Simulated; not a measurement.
Consider the redistribution: `[AlH2][SiH2]CS[SiH3]` + `OCBCl` → `[SiH3]SC[SiH2]Cl` + `OC[BH][AlH2]`.

Isolated molecules relaxed with PBE0-D4/def2-TZVP; ΔE leaves out vibrations. CCSD(T)/CBS adds triple-zeta CCSD(T) − MP2 to the extrapolated MP2 energy (def2 sets, frozen cores). DFT in def2-TZVPP. B3LYP here is the variant with VWN-RPA as its local correlation; programs differ in this. Each species was taken in one conformer, which may not be the lowest. Close contacts that the SMILES don't draw, and that count in the energies: S···Al 2.52 Å in `[AlH2][SiH2]CS[SiH3]`.

`[AlH2][SiH2]CS[SiH3]`:

```xyz
14

Al    0.462    1.698   -0.905
Si    1.124    1.235    1.421
C     0.409   -0.543    1.189
S     0.645   -0.796   -0.613
Si   -1.283   -1.531   -1.244
H     1.471    2.148   -2.048
H    -1.113    1.855   -1.133
H     2.583    1.067    1.694
H     0.528    1.827    2.654
H    -0.661   -0.536    1.407
H     0.879   -1.365    1.728
H    -1.311   -1.371   -2.716
H    -2.330   -0.728   -0.571
H    -1.402   -2.960   -0.863
```

`OCBCl`:

Z-matrix (Å, degrees):
```
C
B 1 1.549
O 1 1.404 2 119.2
H 1 1.105 2 106.4 3 -124.9
H 1 1.104 2 106.6 3 125.0
Cl 2 1.749 1 120.1 3 0.4
H 2 1.191 1 122.1 3 -179.7
H 3 0.962 1 108.3 2 -0.7
```

`[SiH3]SC[SiH2]Cl`:

```xyz
12

Si    1.390    0.394   -1.624
S    -0.038   -1.125   -1.156
C    -0.177   -1.012    0.659
Si   -1.473    0.208    1.228
Cl   -0.833    2.122    0.836
H     2.404    0.437   -0.537
H     0.810    1.745   -1.809
H     2.005   -0.047   -2.901
H     0.798   -0.798    1.104
H    -0.468   -2.012    0.995
H    -1.674    0.102    2.696
H    -2.747   -0.014    0.509
```

`OC[BH][AlH2]`:

Cartesian coordinates in Å:
```
O 2.256 -0.597 0.190
C 0.914 -0.555 -0.257
B 0.016 0.461 0.499
Al -2.044 0.799 0.100
H 2.736 -1.247 -0.329
H 0.851 -0.315 -1.335
H 0.427 -1.546 -0.175
H 0.539 1.097 1.377
H -2.515 1.920 -0.932
H -3.182 -0.018 0.863
```

```csv
level,ΔE (eV)
PBE0-D4,0.98
B3LYP,0.73
```

(1) What does CCSD(T)/CBS give? (Estimate.)

Largest T1 diagnostic among the species: 0.012.

Results:

(1) The calculation gave: +0.84 eV. The listed levels differ from it by 0.14, -0.11 eV.

The D4 term adds +0.07 eV with B3LYP and +0.04 eV with PBE0; it sums over pairs of atoms, weighted by their polarisabilities, and B3LYP, whose exchange is more repulsive, gets the larger term. In def2-TZVPP, CCSD(T) changes the Hartree–Fock value by +0.39 eV (the triples alone add +0.08 eV) and MP2 changes it by +0.41 eV.

CCSD(T)/CBS has its own doubt, a few kJ/mol and more with outer-core shells, so smaller differences from it don't rank the levels.

Wall-clock times of runs on species here (8 to 14 atoms): PBE0-D4/def2-TZVPP single point (4 runs), 2.7 to 7.5 s each on 2 to 4 threads; PBE0-D4/def2-TZVP relaxation (4 runs), 25 s to 1.7 min each on 2 to 4 threads; PBE0-D4/def2-TZVP vibrational analysis (2 runs), 99 s to 2.5 min each on 2 threads; CCSD(T)/def2-TZVPP single point (4 runs), 58 s to 20 min each on 2 to 4 threads. They ran on various Arm Neoverse and Intel Xeon processors. The hosts were shared, so the times are rough. The program was a development build.
